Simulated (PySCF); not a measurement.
Nuclear quadrupole coupling in (Me2Al-mu-NCS)2

(Me2Al-mu-NCS)2, C6H12Al2N2S2.
Geometry (PBE0-D3(BJ)/def2-SVP, Å), atoms numbered from 1 in this order:
```xyz
24
C6H12Al2N2S2 angstrom
Al     0.1273    1.2381   -0.7832
C     -0.5903    1.2178   -2.5964
C      0.9995    2.7372    0.1093
N     -1.1893    0.4138    0.4651
C     -2.2503    0.8112    0.9050
S     -3.6159    1.3223    1.4683
Al    -0.1413   -1.2517    0.7776
C      0.5801   -1.2268    2.5894
C     -1.0261   -2.7395   -0.1209
N      1.1769   -0.4245   -0.4688
C      2.2527   -0.8018   -0.8900
S      3.6363   -1.2876   -1.4313
H     -1.3791    1.9790   -2.7209
H      0.1914    1.4410   -3.3418
H     -1.0295    0.2420   -2.8592
H      1.8996    3.0644   -0.4378
H      0.3285    3.6100    0.1768
H      1.3112    2.4801    1.1346
H      1.3757   -1.9799    2.7185
H      1.0119   -0.2453    2.8437
H     -0.1989   -1.4493    3.3379
H     -1.9290   -3.0618    0.4242
H     -1.3356   -2.4708   -1.1439
H     -0.3636   -3.6182   -0.1960
```

Field gradients from the PBE0/pcSseg-1 (pcSseg-2 on Al) density (PySCF, non-relativistic), principal values in atomic units, ordered |Vxx| ≤ |Vyy| ≤ |Vzz|:

```
atom      Vxx      Vyy      Vzz
 Al1   0.2311   0.7354  -0.9665
  N4  -0.0308  -0.0790   0.1098
  S6  -0.4559  -1.2061   1.6619
 Al7   0.2359   0.7368  -0.9728
 N10  -0.0306  -0.0792   0.1097
 S12  -0.4552  -1.2062   1.6614
```

**Question.** Find the asymmetry η = (Vxx − Vyy)/Vzz and the couplings χ = eQV/h (234.96 MHz × Q in barn × V in au), with Q(27Al) = 0.1466 b, Q(14N) = 0.02044 b, Q(33S) = −0.0678 b.

**Answer.** 
```json
{"atom": "Al1", "environment": "aluminium bonded to 2 C and 2 N", "nucleus": "27Al", "η": "0.52", "χzz (MHz)": "-33.29", "χxx (MHz)": "7.96", "χyy (MHz)": "25.33"}
{"atom": "N4", "environment": "nitrogen bonded to 2 Al and C", "nucleus": "14N", "η": "0.44", "χzz (MHz)": "0.527", "χxx (MHz)": "-0.148", "χyy (MHz)": "-0.379"}
{"atom": "S6", "environment": "sulfur bonded to C", "nucleus": "33S", "η": "0.45", "χzz (MHz)": "-26.48", "χxx (MHz)": "7.26", "χyy (MHz)": "19.21"}
{"atom": "Al7", "environment": "aluminium bonded to 2 C and 2 N", "nucleus": "27Al", "η": "0.51", "χzz (MHz)": "-33.51", "χxx (MHz)": "8.13", "χyy (MHz)": "25.38"}
{"atom": "N10", "environment": "nitrogen bonded to 2 Al and C", "nucleus": "14N", "η": "0.44", "χzz (MHz)": "0.527", "χxx (MHz)": "-0.147", "χyy (MHz)": "-0.380"}
{"atom": "S12", "environment": "sulfur bonded to C", "nucleus": "33S", "η": "0.45", "χzz (MHz)": "-26.47", "χxx (MHz)": "7.25", "χyy (MHz)": "19.21"}
```

The tensor is traceless: Vxx + Vyy + Vzz = 0.

**Question.** What is Vzz at S6 in SI units (1 au = 9.71736 × 10²¹ V/m²)?

**Answer.** 1.6619 au = 16.150 × 10²¹ V/m².

**Question.** And the gradient at the other heavy atoms, for which no coupling is worked out here?

**Answer.** 
```csv
atom,environment,Vzz (au),η
C2,carbon bonded to Al and 3 H,-0.166,0.07
C3,carbon bonded to Al and 3 H,-0.166,0.07
C5,carbon bonded to N and S,-0.486,0.32
C8,carbon bonded to Al and 3 H,-0.165,0.07
C9,carbon bonded to Al and 3 H,-0.165,0.07
C11,carbon bonded to N and S,-0.486,0.32
```

The structure is a single PBE0-D3(BJ)/def2-SVP conformer in the gas phase; no vibrational or solvent corrections. The small basis limits the accuracy of the gradients.

Time and hardware: the PBE0/pcSseg-1 Al:pcSseg-2 NMR shielding run behind this (24 atoms in its input) needed 61 s (wall time) on 2 threads of Intel Xeon 6975P-C, with a peak memory of 2.5 GiB. The host was shared with other jobs.
